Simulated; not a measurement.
Results of a calculation; reference values are marked as such.
Valence configurations of Am II (all share [Rn]). Code: a radial shooting solver on a logarithmic mesh with Libxc functionals. Model: non-relativistic Kohn-Sham, PBEsol, spin-unpolarised, spherical densities, point nucleus; relativity is left out, which matters for an element this heavy. Energies are relative to 5f7 7s1; eigenvalues in eV.

\begin{tabular}{lrrrrr}
valence & E (eV) & e(5f) & e(6d) & e(7p) & e(7s) \\ \hline
5f8 & -4.988 & -8.506 & - & - & - \\
5f7 6d1 & -0.025 & -12.719 & -6.298 & - & - \\
5f7 7s1 & 0.000 & -14.974 & - & - & -7.591 \\
5f7 7s0.5 7p0.5 & 1.222 & -15.469 & - & -5.414 & -7.850 \\
5f7 7p1 & 2.436 & -15.959 & - & -5.661 & - \\
5f6.5 7s1.5 & 4.341 & -18.391 & - & - & -8.382 \\
5f6.5 7s1 7p0.5 & 5.680 & -18.863 & - & -5.947 & -8.624 \\
5f6 6d1 7s1 & 8.682 & -19.400 & -9.132 & - & -8.098 \\
5f6 6d0.5 7s1 7p0.5 & 10.669 & -21.101 & -10.325 & -6.072 & -8.857 \\
5f6 7s1 7p1 & 12.944 & -22.805 & - & -6.641 & -9.557 \\
\end{tabular}

NIST lists [Rn] 5f7 7s1 as the ground configuration; this level of theory puts 5f8 lower, by 4.988 eV. The energies are those of spherical spin-averaged densities, not of single terms. Relativity is left out, which favours d and f over s occupation in heavy atoms.

Time and hardware: 10 timed runs behind this took 0.14 to 0.16 s of wall time each (median 0.15 s), on one thread (processor not recorded).
